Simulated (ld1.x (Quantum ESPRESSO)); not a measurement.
Ba: TM pseudisation with LDA (PZ), scalar-relativistic reference atom.

ld1.x (Quantum ESPRESSO) 7.5 was run on this input:

```
&input
   title='Ba', zed=56., rel=1, dft='PZ', iswitch=3,
   config='[Xe] 5d0 6s1.75 6p0.25',
   nld=3, rlderiv=4.35, eminld=-3.0, emaxld=5.0, deld=0.02
 /
 &inputp
   pseudotype=2, tm=.true., lloc=0,
   nlcc=.true.,
   file_pseudopw='Ba.UPF', file_wfcaegen='ae.wfc', file_wfcncgen='nc.wfc', file_beta='beta', file_chi='chi'
 /
3
5P  2  1   6.00   0.00  2.85  2.85  0.0
5D  3  2   0.00   0.00  3.10  3.10  0.0
6S  1  0   1.75   0.00  4.00  4.00  0.0
 &test
   configts(1)='5p6 5d0 6s1.75 6p0.25'
 /
```

Command:

```bash
ld1.x < Ba.in > Ba.out
```

The program printed (shortened: banner, matrices, multipoles, cross overlaps and the repeated all-electron block are left out):

```
Program LD1 v.7.5
     --------------------------- All-electron run ----------------------------

     Ba
     scalar relativistic calculation

     atomic number is 56.00
     dft =PZ   lsd =0 sic =0 latt =0  beta=0.20 tr2=1.0E-14
     Exchange-correlation= PZ
                           (   1   1   0   0   0   0   0)
     mesh =1251 r(mesh) =  99.44933 a.u. xmin = -7.00 dx = 0.01250
     1 Ry =  13.60569312 eV, c = 137.03599908

     n l     nl                  e(Ry)          e(Ha)          e(eV)
     1 0     1S 1( 2.00)     -2735.7064     -1367.8532    -37221.1823
     2 0     2S 1( 2.00)      -432.5028      -216.2514     -5884.5009
     2 1     2P 1( 6.00)      -388.0346      -194.0173     -5279.4793
     3 0     3S 1( 2.00)       -91.2775       -45.6388     -1241.8941
     3 1     3P 1( 6.00)       -77.0202       -38.5101     -1047.9126
     4 0     4S 1( 2.00)       -17.9014        -8.9507      -243.5606
     4 1     4P 1( 6.00)       -13.2974        -6.6487      -180.9210
     3 2     3D 1(10.00)       -56.2564       -28.1282      -765.4072
     5 0     5S 1( 2.00)        -2.5062        -1.2531       -34.0980
     5 1     5P 1( 6.00)        -1.4034        -0.7017       -19.0941
     4 2     4D 1(10.00)        -6.6115        -3.3058       -89.9544
     5 2     5D 1( 0.00)        -0.1732        -0.0866        -2.3569
     6 0     6S 1( 1.75)        -0.2583        -0.1292        -3.5146
     6 1     6P 1( 0.25)        -0.1045        -0.0522        -1.4215

     final scf error:  4.5E-15 reached in  26 iterations

     Etot =  -16258.585724 Ry,   -8129.292862 Ha, -221209.327973 eV

     Ekin =   17159.999430 Ry,    8579.999715 Ha,  233473.686237 eV
     Encl =  -39352.219047 Ry,  -19676.109524 Ha, -535414.216069 eV
     Eh   =    6315.963043 Ry,    3157.981522 Ha,   85933.054946 eV
     Exc  =    -382.329150 Ry,    -191.164575 Ha,   -5201.853087 eV

     normalization and overlap integrals

     s(1S/1S) =  1.000000  <r> =   0.0256  <r2> =    0.0009  r(max) =   0.0164
     s(2S/2S) =  1.000000  <r> =   0.1098  <r2> =    0.0142  r(max) =   0.0930
     s(2P/2P) =  1.000000  <r> =   0.0962  <r2> =    0.0113  r(max) =   0.0742
     s(3S/3S) =  1.000000  <r> =   0.2924  <r2> =    0.0977  r(max) =   0.2657
     s(3P/3P) =  1.000000  <r> =   0.2903  <r2> =    0.0977  r(max) =   0.2624
     s(4S/4S) =  1.000000  <r> =   0.6742  <r2> =    0.5132  r(max) =   0.6217
     s(4P/4P) =  1.000000  <r> =   0.7160  <r2> =    0.5833  r(max) =   0.6535
     s(3D/3D) =  1.000000  <r> =   0.2667  <r2> =    0.0840  r(max) =   0.2148
     s(5S/5S) =  1.000000  <r> =   1.6351  <r2> =    3.0086  r(max) =   1.4728
     s(5P/5P) =  1.000000  <r> =   1.9203  <r2> =    4.1919  r(max) =   1.6689
     s(4D/4D) =  1.000000  <r> =   0.8010  <r2> =    0.7457  r(max) =   0.6957
     s(5D/5D) =  1.000000  <r> =   3.4811  <r2> =   14.7635  r(max) =   2.4897
     s(6S/6S) =  1.000000  <r> =   4.6957  <r2> =   24.9565  r(max) =   4.0538
     s(6P/6P) =  1.000000  <r> =   6.3378  <r2> =   45.7584  r(max) =   5.3369

     ------------------------ End of All-electron run ------------------------

     --------------------- Generating NC pseudopotential ---------------------

      Generating local pot.: lloc=0, matching radius rcloc =   4.0000

      Computing core charge for nlcc:

       r > 1.30 : true rho core
       r < 1.30 : rho core = a sin(br)/r    a=   8.43  b=   2.01

      Integrated core pseudo-charge :   8.32

      Wfc   5P  rcut= 2.857  Using Troullier-Martins method

      Wfc   5D  rcut= 3.079  Using Troullier-Martins method

     ------------------- End of pseudopotential generation -------------------

     Computing logarithmic derivative in   4.34236
     Computing logarithmic derivative in   4.34236
     Computing the partial wave expansion
       no projector for channel:   0
     R is outside the sphere for l=    1 j= 0.00
     R is outside the sphere for l=    2 j= 0.00

     ---------------------- Testing the pseudopotential ----------------------

     Ba
     scalar relativistic calculation

     atomic number is 56.00   valence charge is  8.00
     dft =PZ   lsd =0 sic =0 latt =0  beta=0.20 tr2=1.0E-14
     mesh =1251 r(mesh) =  99.44933 xmin = -7.00 dx = 0.01250

     n l     nl             e AE (Ry)        e PS (Ry)    De AE-PS (Ry)
     2 1     5P   1( 6.00)       -1.40339       -1.40339        0.00000
     3 2     5D   1( 0.00)       -0.17323       -0.17323       -0.00000
     1 0     6S   1( 1.75)       -0.25832       -0.25832        0.00000
     3 1     6P   1( 0.25)       -0.10448       -0.08515       -0.01933  !

     eps = 4.5E-15  iter = 14

     Etot =  -16258.585724 Ry,   -8129.292862 Ha, -221209.327973 eV
     Etotps =   -41.198199 Ry,     -20.599099 Ha,    -560.530046 eV

     Ekin =       9.552128 Ry,       4.776064 Ha,     129.963328 eV
     Encl =     -36.685786 Ry,     -18.342893 Ha,    -499.135545 eV
     Ehrt =      23.123815 Ry,      11.561908 Ha,     314.615536 eV
     Ecxc =     -16.797899 Ry,      -8.398949 Ha,    -228.547053 eV
     (Ecc =     -10.017676 Ry,      -5.008838 Ha,    -136.297419 eV)
     Epseu=     -20.390458 Ry,     -10.195229 Ha,    -277.426313 eV

     ---------------------- End of pseudopotential test ----------------------
```

ld1.x takes every shell without a wave as core, so the model core holds the 6p electrons as well and exchange and correlation see them twice. This cancels in the reference configuration, but the file is broken for other ones, and its errors say nothing about a proper core correction.

Generation and configuration tests took about 2.3 s on one core of a shared server CPU.

Transferability test of the new file with ld1.x, input:

```
&input
   title='Ba', zed=56., rel=1, dft='PZ', iswitch=2,
   config='[Xe] 5d0 6s1.75 6p0.25'
 /
 &test
   file_pseudo='Ba.UPF', nconf=10,
   configts(1)='5p6 5d0 6s1.75 6p0.25',
   configts(2)='5p6 5d0 6s2 6p0',
   configts(3)='5p6 5d0 6s1 6p0',
   configts(4)='5p6 5d0 6s0 6p0',
   configts(5)='5p6 5d1 6s1 6p0',
   configts(6)='5p6 5d0 6s1 6p1',
   configts(7)='5p5 5d0 6s2 6p0',
   configts(8)='5p6 5d0 6s1.5 6p0',
   configts(9)='5p6 5d0 6s1.75 6p0.25', lsdts(9)=1,
   configts(10)='5p6 5d0 6s1 6p0', lsdts(10)=1
 /
```

```bash
ld1.x < Ba.test.in > Ba.test.out
```

Pseudopotential blocks of its output, shortened (energy terms left out; the distinct warnings before each block abridged to one line each):

```
     ---------------------- Testing the pseudopotential ----------------------

     n l     nl             e AE (Ry)        e PS (Ry)    De AE-PS (Ry)
     2 1     5P   1( 6.00)       -1.40339       -1.40339        0.00000
     3 2     5D   1( 0.00)       -0.17323       -0.17323       -0.00000
     1 0     6S   1( 1.75)       -0.25832       -0.25832        0.00000
     3 1     6P   1( 0.25)       -0.10448       -0.08515       -0.01933  !

     eps = 4.5E-15  iter = 14

     Etot =  -16258.585724 Ry,   -8129.292862 Ha, -221209.327974 eV
     Etotps =   -41.198199 Ry,     -20.599099 Ha,    -560.530046 eV

     ---------------------- End of pseudopotential test ----------------------

          ---------------------- Testing the pseudopotential ----------------------

     n l     nl             e AE (Ry)        e PS (Ry)    De AE-PS (Ry)
     2 1     5P   1( 6.00)       -1.38199       -1.37663       -0.00536  !
     3 2     5D   1( 0.00)       -0.15712       -0.15255       -0.00456
     1 0     6S   1( 2.00)       -0.24631       -0.24288       -0.00343
     3 1     6P   1( 0.00)       -0.09414       -0.07348       -0.02066  !

     eps = 4.1E-15  iter =  9

     Etot =  -16258.623962 Ry,   -8129.311981 Ha, -221209.848224 eV
     Etotps =   -41.241004 Ry,     -20.620502 Ha,    -561.112440 eV
     dEtot_ae =      -0.038238 Ry
     dEtot_ps =      -0.042805 Ry,   Delta E=       0.004567 Ry

     ---------------------- End of pseudopotential test ----------------------

          ---------------------- Testing the pseudopotential ----------------------

     n l     nl             e AE (Ry)        e PS (Ry)    De AE-PS (Ry)
     2 1     5P   1( 6.00)       -1.80023       -1.79137       -0.00887  !
     3 2     5D   1( 0.00)       -0.53371       -0.52899       -0.00472
     1 0     6S   1( 1.00)       -0.57513       -0.57475       -0.00038
     3 1     6P   1( 0.00)       -0.37643       -0.34433       -0.03210  !

     eps = 3.1E-15  iter =  7

     Etot =  -16258.216570 Ry,   -8129.108285 Ha, -221204.305376 eV
     Etotps =   -40.835605 Ry,     -20.417803 Ha,    -555.596711 eV
     dEtot_ae =       0.369154 Ry
     dEtot_ps =       0.362593 Ry,   Delta E=       0.006561 Ry

     ---------------------- End of pseudopotential test ----------------------

          Warning: n=2, l=1 expected 0 nodes, found 1
     ---------------------- Testing the pseudopotential ----------------------

     n l     nl             e AE (Ry)        e PS (Ry)    De AE-PS (Ry)
     2 1     5P   1( 6.00)       -2.28386       -2.26988       -0.01398  !
     3 2     5D   1( 0.00)       -0.95745       -0.95538       -0.00208
     1 0     6S   1( 0.00)       -0.90848       -0.92944        0.02097  !
     3 1     6P   1( 0.00)       -0.65221       -0.63481       -0.01740  !

     eps = 1.0E-17  iter =  7

     Etot =  -16257.469048 Ry,   -8128.734524 Ha, -221194.134827 eV
     Etotps =   -40.083216 Ry,     -20.041608 Ha,    -545.359940 eV
     dEtot_ae =       1.116676 Ry
     dEtot_ps =       1.114982 Ry,   Delta E=       0.001693 Ry

     ---------------------- End of pseudopotential test ----------------------

          ---------------------- Testing the pseudopotential ----------------------

     n l     nl             e AE (Ry)        e PS (Ry)    De AE-PS (Ry)
     2 1     5P   1( 6.00)       -1.29748       -1.28439       -0.01309  !
     3 2     5D   1( 1.00)       -0.10825       -0.10328       -0.00498
     1 0     6S   1( 1.00)       -0.21610       -0.21504       -0.00107
     3 1     6P   1( 0.00)       -0.07848       -0.06327       -0.01521  !

     eps = 9.2E-15  iter =  9

     Etot =  -16258.524760 Ry,   -8129.262380 Ha, -221208.498522 eV
     Etotps =   -41.138975 Ry,     -20.569488 Ha,    -559.724274 eV
     dEtot_ae =       0.060964 Ry
     dEtot_ps =       0.059223 Ry,   Delta E=       0.001740 Ry

     ---------------------- End of pseudopotential test ----------------------

          ---------------------- Testing the pseudopotential ----------------------

     n l     nl             e AE (Ry)        e PS (Ry)    De AE-PS (Ry)
     2 1     5P   1( 6.00)       -1.46476       -1.48179        0.01703  !
     3 2     5D   1( 0.00)       -0.21902       -0.23323        0.01421  !
     1 0     6S   1( 1.00)       -0.29135       -0.30151        0.01016  !
     3 1     6P   1( 1.00)       -0.13089       -0.11502       -0.01587  !

     eps = 9.7E-15  iter = 15

     Etot =  -16258.467914 Ry,   -8129.233957 Ha, -221207.725084 eV
     Etotps =   -41.063402 Ry,     -20.531701 Ha,    -558.696043 eV
     dEtot_ae =       0.117810 Ry
     dEtot_ps =       0.134797 Ry,   Delta E=      -0.016987 Ry

     ---------------------- End of pseudopotential test ----------------------

          ---------------------- Testing the pseudopotential ----------------------

     n l     nl             e AE (Ry)        e PS (Ry)    De AE-PS (Ry)
     2 1     5P   1( 5.00)       -2.07294       -2.09284        0.01989  !
     3 2     5D   1( 0.00)       -0.70555       -0.70522       -0.00034
     1 0     6S   1( 2.00)       -0.67336       -0.66505       -0.00830  !
     3 1     6P   1( 0.00)       -0.44377       -0.38883       -0.05495  !

     eps = 8.0E-15  iter = 13

     Etot =  -16256.904958 Ry,   -8128.452479 Ha, -221186.459990 eV
     Etotps =   -39.512682 Ry,     -19.756341 Ha,    -537.597431 eV
     dEtot_ae =       1.680766 Ry
     dEtot_ps =       1.685516 Ry,   Delta E=      -0.004750 Ry

     ---------------------- End of pseudopotential test ----------------------

          ---------------------- Testing the pseudopotential ----------------------

     n l     nl             e AE (Ry)        e PS (Ry)    De AE-PS (Ry)
     2 1     5P   1( 6.00)       -1.58160       -1.57494       -0.00666  !
     3 2     5D   1( 0.00)       -0.33736       -0.33297       -0.00440
     1 0     6S   1( 1.50)       -0.40577       -0.40369       -0.00208
     3 1     6P   1( 0.00)       -0.22997       -0.20368       -0.02629  !

     eps = 2.5E-15  iter =  9

     Etot =  -16258.461450 Ry,   -8129.230725 Ha, -221207.637135 eV
     Etotps =   -41.079859 Ry,     -20.539929 Ha,    -558.919954 eV
     dEtot_ae =       0.124274 Ry
     dEtot_ps =       0.118340 Ry,   Delta E=       0.005935 Ry

     ---------------------- End of pseudopotential test ----------------------

          ---------------------- Testing the pseudopotential ----------------------

     n l     nl             e AE (Ry)        e PS (Ry)    De AE-PS (Ry)
     2 1     5P   1( 3.00)       -1.40377       -1.40373       -0.00004
     3 2     5D   1( 0.00)       -0.17664       -0.17637       -0.00026
     1 0     6S   1( 1.00)       -0.26372       -0.26321       -0.00050
     3 1     6P   1( 0.25)       -0.10912       -0.08916       -0.01996  !
     2 1     5P   2( 3.00)       -1.40177       -1.40194        0.00017
     3 2     5D   2( 0.00)       -0.16853       -0.16890        0.00038
     1 0     6S   2( 0.75)       -0.25155       -0.25220        0.00065
     3 1     6P   2( 0.00)       -0.09851       -0.08002       -0.01849  !

     eps = 3.7E-15  iter = 14

     Etot =  -16258.587139 Ry,   -8129.293569 Ha, -221209.347222 eV
     Etotps =   -41.199453 Ry,     -20.599726 Ha,    -560.547114 eV
     dEtot_ae =      -0.001415 Ry
     dEtot_ps =      -0.001254 Ry,   Delta E=      -0.000160 Ry

     ---------------------- End of pseudopotential test ----------------------

          ---------------------- Testing the pseudopotential ----------------------

     n l     nl             e AE (Ry)        e PS (Ry)    De AE-PS (Ry)
     2 1     5P   1( 3.00)       -1.80206       -1.79358       -0.00848  !
     3 2     5D   1( 0.00)       -0.54475       -0.54028       -0.00448
     1 0     6S   1( 1.00)       -0.59228       -0.59096       -0.00131
     3 1     6P   1( 0.00)       -0.39065       -0.35567       -0.03499  !
     2 1     5P   2( 3.00)       -1.79434       -1.78540       -0.00894  !
     3 2     5D   2( 0.00)       -0.51445       -0.51129       -0.00316
     1 0     6S   2( 0.00)       -0.54344       -0.54937        0.00593  !
     3 1     6P   2( 0.00)       -0.34643       -0.32574       -0.02069  !

     eps = 3.8E-15  iter = 10

     Etot =  -16258.227367 Ry,   -8129.113683 Ha, -221204.452278 eV
     Etotps =   -40.845471 Ry,     -20.422735 Ha,    -555.730939 eV
     dEtot_ae =       0.358357 Ry
     dEtot_ps =       0.352728 Ry,   Delta E=       0.005629 Ry

     ---------------------- End of pseudopotential test ----------------------
```
